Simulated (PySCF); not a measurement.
## MSe cations for M along the halogens

PBE0 with double-zeta basis sets in PySCF, for the lowest determinant that a PBE0 search found; no spin–orbit coupling. De refers to high-spin ground-configuration atoms (the charge goes to the atom of lower measured ionisation energy or higher electron affinity, which is not always the lowest computed limit). A positive dipole points towards Se; it is taken about the centre of mass and depends on that origin.

```json
{"M": "F", "basis": "cc-pVDZ-PP/cc-pVDZ", "charged atom": "Se+", "state (unpaired electrons)": "triplet (π ↑↑)", "Re (Å)": "1.693", "ωe (cm⁻¹)": "810", "De (eV)": "3.08", "μ (D)": "2.17"}
{"M": "Cl", "basis": "x2c-SVPall", "charged atom": "Se+", "state (unpaired electrons)": "triplet (π ↑↑)", "Re (Å)": "2.048", "ωe (cm⁻¹)": "519", "De (eV)": "3.04", "μ (D)": "0.62"}
{"M": "Br", "basis": "x2c-SVPall", "charged atom": "Se+", "state (unpaired electrons)": "triplet (π ↑↑)", "Re (Å)": "2.178", "ωe (cm⁻¹)": "384", "De (eV)": "3.06", "μ (D)": "1.30"}
{"M": "I", "basis": "def2-SVP", "charged atom": "Se+", "state (unpaired electrons)": "triplet (π ↑↑)", "Re (Å)": "2.370", "ωe (cm⁻¹)": "320", "De (eV)": "3.15", "μ (D)": "0.79"}
{"M": "At", "basis": "def2-SVP", "charged atom": "At+", "state (unpaired electrons)": "triplet (π ↑↑)", "Re (Å)": "2.467", "ωe (cm⁻¹)": "281", "De (eV)": "n/a", "μ (D)": "1.15"}
```

The shortest bond is that of SeF⁺ (1.693 Å), the longest that of AtSe⁺ (2.467 Å).

The rows differ in basis set, which adds steps of its own.

Down a group the atoms grow and get heavier, so bonds lengthen and wavenumbers fall; this series shows no clear exception.

Spin–orbit coupling is left out, which matters for elements this heavy, above all for dissociation energies. For an ion De counts to the pair picked by the measured ionisation energies or electron affinities, which need not be the lowest pair at this level. States were picked by a PBE0 search and need not be the measured ground states.
